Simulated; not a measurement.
Reactions of CH4MgOS (`C[O][Mg][SH]`).

Program: an electronic-structure code. Geometries: PBE0-D4/def2-TZVP. ΔE: electronic, gas phase. CCSD(T)/CBS is the MP2 limit (def2-TZVPP, def2-QZVPP) plus CCSD(T) − MP2 in def2-TZVPP, frozen cores. This one scheme is used for every species. Functionals use def2-TZVPP. def2 core potentials past Kr. For Mg, Te outer-core shells are correlated without core-valence functions, which leaves a few kJ/mol of doubt a bond. One conformer a species, not always the lowest.

| reaction | CCSD(T)/CBS(def2) (kJ/mol) |
| --- | --- |
| `C[O][Mg][SH]` + H–F → `C[O][Mg][F]` + H₂S | -42 |
| `C[O][Mg][SH]` + `NC[TeH]` → `CNC[TeH]` + `[OH][Mg][SH]` | -34 |
| `C[O][Mg][SH]` + `CNP` → `CN(C)P` + `[OH][Mg][SH]` | -40 |
| `C[O][Mg][SH]` + H–F → `[F][Mg][SH]` + CH₃OH | ? |
| `C[O][Mg][SH]` + `[CH3][Al]([OH])[F]` → `C[O][Mg][F]` + `[CH3][Al]([OH])[SH]` | 31 |

Question: Fill in the missing values. (Best estimate.)

Answer: the program gave: `C[O][Mg][SH]` + H–F → `[F][Mg][SH]` + CH₃OH: -55.2 kJ/mol.

Largest T1 diagnostic: 0.012, for `[CH3][Al]([OH])[F]`.

Wall times of runs on species here (2 to 12 atoms): PBE0-D4/def2-TZVPP single point (13 runs), 0.15 to 5.5 s each; PBE0-D4/def2-TZVP vibrational analysis (13 runs), 1.2 s to 2.7 min each. They ran on 2 to 4 threads of various Arm Neoverse and Intel Xeon processors (where recorded). Some hosts were shared, and the program was a development build.
